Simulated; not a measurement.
The same ligand exchange along the group O, S, Se, Te.

Gas-phase electronic energies from the program, PBE0-D4/def2-TZVP geometries. CCSD(T)/CBS is the MP2 limit (def2-TZVPP, def2-QZVPP) plus CCSD(T) − MP2 in def2-TZVPP, frozen cores. Functionals use def2-TZVPP. Elements past krypton have def2 core potentials. For Se, Te outer-core shells are correlated without core-valence functions, which leaves a few kJ/mol of doubt a bond. Scalar relativity is left out up to krypton. Each species was taken in one conformer, which may not be the lowest.

| reaction | ωB97X-V (kcal/mol) | B2PLYP (kcal/mol) | CCSD/CBS(def2) (kcal/mol) | CCSD(T)/CBS(def2) (kcal/mol) |
| --- | --- | --- | --- | --- |
| `O[SiH2][SiH3]` + `CC1N[SiH2]1` → `CC1[SiH2]N1[SiH3]` + `O[SiH3]` | -16.8 | -18.1 | -18.3 | -17.8 |
| `[SiH3][SiH2]S` + `CC1N[SiH2]1` → `CC1[SiH2]N1[SiH3]` + `[SiH3]S` | -15.2 | -16.4 | -16.3 | -15.7 |
| `[SiH3][SiH2][SeH]` + `CC1N[SiH2]1` → `CC1[SiH2]N1[SiH3]` + `[SiH3][SeH]` | -14.6 | -15.7 | -15.6 | -15.0 |
| `[SiH3][SiH2][TeH]` + `CC1N[SiH2]1` → `CC1[SiH2]N1[SiH3]` + `[SiH3][TeH]` | -14.4 | -15.5 | -15.1 | -14.4 |

Largest T1 diagnostic: 0.012, for `O[SiH2][SiH3]`.

Wall-clock times of runs on species here (6 to 14 atoms): PBE0-D4/def2-TZVPP single point (10 runs), 1 to 4.7 s each on 2 to 4 threads; PBE0-D4/def2-TZVP vibrational analysis (9 runs), 22 s to 3.3 min each on 2 threads. They ran on various AMD EPYC and Arm Neoverse processors (where recorded). Some hosts were shared, so the times are rough. The program was a development build.
